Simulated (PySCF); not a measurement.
Species: C₅H₆Si.
Numbering: `[CH:1]#[C:2][C:3]1=[CH:4][CH2:5][SiH2:6]1`

NICS is the negative of the GIAO shielding at a point without a nucleus: at the ring centre (0) and 1 Å above and below it (1); zz is the component along the ring normal. Level: GIAO PBE0/pcSseg-1 (PySCF, non-relativistic, gas phase) on the GFN2-xTB geometry, one conformer.

Ring bond lengths (Å), with Mayer bond orders in brackets: C3–C4 1.346 (1.74), C4–C5 1.504 (1.01), C5–Si6 1.929 (0.92), Si6–C3 1.904 (0.87).

Task: Give the NICS values of each ring in ppm.

Result: 
```
        ring                                                      type  NICS(0)  NICS(1), two faces  NICS(1)zz, two faces  rms pucker (Å)  centre to ring atoms, mean (Å)
C3–C4–C5–Si6  4-membered ring with Si; formal bonds 1 double, 3 single     -0.1         -2.3 / -2.3             2.9 / 2.9            0.00                            1.18
```

Task: What can be read from them?

Result: 
- C3–C4–C5–Si6: mean NICS(1)zz 2.9 ppm, near zero. C5, Si6 have four or more neighbours, so the value isn't read as a sign of a π ring current.

Task: What field does 11.7 T along the ring normal induce along that normal at the first NICS(1) probe listed for ring C3–C4–C5–Si6, 1 Å off the ring?

Result: NICSzz × B0 = 2.9 ppm × 11.7 T = 34 μT, along the applied field.

Task: List the ring angles and the Hirshfeld charges of the ring atoms.

Result: 
- C3–C4–C5–Si6: C3 93.9° (-0.092 e), C4 105.5° (-0.015 e), C5 88.0° (-0.163 e), Si6 72.6° (+0.360 e); sum 360.0° against 360° for a flat convex ring.

Task: How shielded are the nuclei of the rings and their hydrogens (means over atoms taken as equivalent)?

Result: 
```tsv
atoms	environment	σ isotropic (ppm)	principal values of the symmetric part, first atom (ppm)
C3	fully substituted alkene carbon	52.1	-43.9, 51.9, 148.4
C4	alkene CH carbon	18.2	-104.9, 19.8, 139.6
C5	sp3 carbon bound to silicon	168.0	149.5, 168.1, 186.3
Si6	SiH2 silicon	383.4	352.1, 365.0, 433.2
H on C4	vinylic hydrogen	24.33	22.7, 23.7, 26.6
H on C5 (×2)	methylene hydrogen	29.77	26.5, 27.3, 35.5
H on Si6 (×2)	Si–H hydrogen	26.66	24.3, 24.6, 31.1
```

Run time: the PBE0/pcSseg-1 NMR shielding run behind this (12 atoms in its input) took 32 s on one thread of Arm Neoverse N1, with a peak memory of 0.67 GiB. The host was shared with other jobs, which can slow a run.
